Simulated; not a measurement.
Program: an electronic-structure code. Geometries: PBE0-D4/def2-TZVP. ΔE: electronic, gas phase. CCSD(T)/CBS adds triple-zeta CCSD(T) − MP2 to the extrapolated MP2 energy (def2 sets, frozen cores). This one scheme is used for every species. DFT in def2-TZVPP. B3LYP here is the variant with VWN-RPA as its local correlation; programs differ in this. One conformer a species, not always the lowest.

Reaction (ligand exchange at a B–O bond): `BOCO` + `OC(F)Cl` → `BOC(F)Cl` + `OCO`

```
             level  ΔE (kJ/mol)  difference from CCSD(T)/CBS
           PBE0-D4         16.7                          2.9
           ωB97X-V         15.5                          1.7
           ωB97M-V         16.1                          2.3
             B3LYP         17.2                          3.4
    MP2/def2-TZVPP         14.0                          0.2
   CCSD/def2-TZVPP         13.2                         -0.6
CCSD(T)/def2-TZVPP         13.8                          0.0
SCS-MP2/def2-QZVPP         13.5                         -0.3
      HF/CBS(def2)         13.2                         -0.6
     MP2/CBS(def2)         14.0                          0.2
       CCSD(T)/CBS         13.8                            0
```

Largest T1 diagnostic among the species: 0.013.

CCSD(T)/CBS has its own doubt, a few kJ/mol and more with outer-core shells, so smaller differences from it don't rank the levels.

Wall-clock times of runs on species here (6 to 9 atoms): PBE0-D4/def2-TZVPP single point (4 runs), 1 to 4 s each; PBE0-D4/def2-TZVP vibrational analysis (3 runs), 47 s to 2.7 min each. They ran on 2 threads of various AMD EPYC, Arm Neoverse and Intel Xeon processors. The hosts were shared, so the times are rough. The program was a development build.
